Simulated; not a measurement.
System: furan-2-ylgermane, C₄H₆GeO, net charge 0, singlet state. 
Geometry from a B3LYP-D3(BJ)/def2-TZVP optimisation:
SMILES: o1ccc[c]1[GeH3]
```xyz
12

Ge     1.5568     0.0327    -0.0397
C     -0.3808     0.0988     0.0096
C     -1.2718     1.1291     0.0309
C     -2.5806     0.5537     0.0650
C     -2.3988    -0.7894     0.0623
O     -1.0738    -1.0888     0.0289
H      2.0992    -0.6972     1.1999
H      2.0500     1.4868    -0.0543
H      2.0354    -0.7007    -1.3034
H     -1.0243     2.1775     0.0231
H     -3.5238     1.0724     0.0884
H     -3.0731    -1.6274     0.0806
```

Property: atomisation energy (electronic, to ground-state atoms), in kJ/mol. Correlated levels leave the core frozen unless marked. Open shells are spin-unrestricted. No spin-orbit coupling. The frozen core is the preceding noble-gas configuration, with the filled d and f shells of earlier blocks. Non-relativistic. The coupled-cluster limit lacks core correlation, which all-electron functionals hold. Basis-set limits of correlation are two-point, X^-3; Hartree-Fock from the larger set.

```
level                           program  atomisation energy (kJ/mol)
-----------------------  --------------  ---------------------------
B3LYP-D3(BJ)/def2-TZVPD  unnamed + dftd3                       4903.1
PBE0/6-31G*                     unnamed                       4925.9
PBE0-D3(BJ)/def2-TZVP   unnamed + dftd3                       4958.8
r2SCAN0/def2-TZVPD              unnamed                       4844.9
HSE06-D4/def2-TZVPD     unnamed + dftd4                       4963.3
CAM-B3LYP/def2-TZVPD            unnamed                       4901.8
LC-wPBE/def2-TZVPD              unnamed                       4919.4
```

Q: Predict the CCSD(T)/CBS(cc-pVTZ,cc-pVQZ) result.

A: 4896.7 kJ/mol, so LC-wPBE/def2-TZVPD differs from it by 22.7 kJ/mol.
